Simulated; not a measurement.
Results of a calculation; reference values are marked as such.
Q: These are the eigenvalues of the occupied orbitals of an atom or ion with whole-number occupations (eV). Code: a radial shooting solver on a logarithmic mesh with Libxc functionals. Model: scalar-relativistic Kohn-Sham, PBEsol, spin-polarised, spherical densities, finite nucleus; Fermi nuclear charge, rms radius of each element as measured or else 0.836 A^(1/3) + 0.57 fm.

| orbital | eigenvalue |
|---|---|
| 1s up | -161757.4 |
| 1s down | -161757.3 |
| 2s up | -32069.21 |
| 2s down | -32068.83 |
| 2p up | -25179.32 |
| 2p down | -25178.93 |
| 3s up | -8561.031 |
| 3s down | -8560.144 |
| 3p up | -6702.428 |
| 3p down | -6701.474 |
| 3d up | -5412.651 |
| 3d down | -5411.756 |
| 4s up | -2475.402 |
| 4s down | -2474.582 |
| 4p up | -1871.628 |
| 4p down | -1870.891 |
| 4d up | -1380.077 |
| 4d down | -1379.241 |
| 4f up | -899.5741 |
| 4f down | -898.5122 |
| 5s up | -725.6698 |
| 5s down | -722.6269 |
| 5p up | -527.2385 |
| 5p down | -523.7007 |
| 5d up | -352.0569 |
| 5d down | -348.3343 |
| 6s up | -238.9046 |
| 6s down | -235.8776 |
| 5f up | -187.8461 |
| 5f down | -184.2200 |
| 6p up | -181.6490 |
| 6p down | -179.1288 |

Which element is it, and in what charge state? The configuration may be excited. Open shells, if any, are filled with parallel spins first.

A: Z = 105, dubnium, charge +10: Db10+ in [Xe] 4f14 5d9 5f11 6s2 6p5. The list shows which subshells hold electrons but not how many an open one holds; the 1s level, -5944.5 hartree, gives Z - s = 109.0 by -(Z - s)^2/2, which with screening and relativity narrows Z to a few neighbours, and the depths of the outer levels then fix element, charge and occupations together.

The calculation behind this needed 0.34 s (wall time) on one thread (processor not recorded).
